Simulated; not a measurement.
trans-PdI2(PEt3)2 (C₁₂H₃₀I₂P₂Pd). Total charge 0; singlet. Geometry PBE-D4/def2-SVP; atoms count from 1.

```xyz
47

C    -2.240    0.546   -2.785
C    -3.578    0.436   -2.053
C    -1.526    2.927   -1.273
C    -2.058    3.806   -2.406
C     0.467    1.603   -2.996
C     1.193    0.338   -3.458
C     0.745   -0.191    3.460
C    -0.737   -0.006    3.789
C     0.491   -2.831    2.234
C     1.100   -3.472    3.481
C     2.857   -1.188    1.694
C     3.297   -1.857    0.391
I     1.475    2.163    0.697
I    -1.128   -2.216   -0.824
P    -0.869    1.259   -1.757
P     1.015   -1.089    1.861
Pd    0.023    0.015    0.033
H    -2.324    1.179   -3.695
H    -1.894   -0.458   -3.106
H    -3.980    1.428   -1.763
H    -4.333   -0.052   -2.701
H    -3.476   -0.181   -1.138
H    -0.695    3.418   -0.727
H    -2.309    2.730   -0.510
H    -1.280    4.021   -3.166
H    -2.924    3.350   -2.928
H    -2.397    4.783   -2.003
H     0.018    2.149   -3.853
H     1.169    2.295   -2.484
H     0.509   -0.377   -3.959
H     2.000    0.591   -4.175
H     1.650   -0.191   -2.597
H     1.283   -0.738    4.263
H     1.244    0.792    3.332
H    -1.262   -0.976    3.916
H    -0.862    0.567    4.730
H    -1.251    0.552    2.979
H     0.719   -3.415    1.318
H    -0.617   -2.814    2.281
H     2.209   -3.504    3.442
H     0.810   -2.944    4.412
H     0.749   -4.520    3.579
H     3.209   -0.136    1.734
H     3.265   -1.710    2.586
H     2.899   -1.306   -0.486
H     4.403   -1.873    0.313
H     2.940   -2.904    0.316
```

In the def2 sets I, Pd take a core potential; there is no spin–orbit coupling. Single mean-field runs in def2-TZVP are fitted with def2-universal-jkfit.

Q: Estimate the Mulliken populations of the heavy atoms from the PBE0/def2-TZVP orbitals of the program.

A: 
```tsv
atom	charge (e)	d electrons
C1	-0.31	–
C2	-0.39	–
C3	-0.26	–
C4	-0.41	–
C5	-0.23	–
C6	-0.38	–
C7	-0.24	–
C8	-0.39	–
C9	-0.32	–
C10	-0.40	–
C11	-0.22	–
C12	-0.37	–
I13	-0.42	–
I14	-0.41	–
P15	0.30	–
P16	0.28	–
Pd17	-0.06	9.00
```
Mulliken values depend strongly on the basis.

Q: And the Mayer bond orders between heavy atoms (over 0.3)?

A: I13–Pd17 0.71 (2.68 Å); I14–Pd17 0.76 (2.65 Å); P15–Pd17 0.65 (2.36 Å); P16–Pd17 0.66 (2.35 Å); C1–C2 0.99 (1.53 Å); C1–P15 0.96 (1.86 Å); C3–C4 0.97 (1.53 Å); C3–P15 0.96 (1.86 Å); C5–C6 0.99 (1.53 Å); C5–P15 0.97 (1.85 Å); C7–C8 0.99 (1.53 Å); C7–P16 0.95 (1.85 Å); C9–C10 0.95 (1.53 Å); C9–P16 0.98 (1.86 Å); C11–C12 0.99 (1.53 Å); C11–P16 0.96 (1.85 Å).
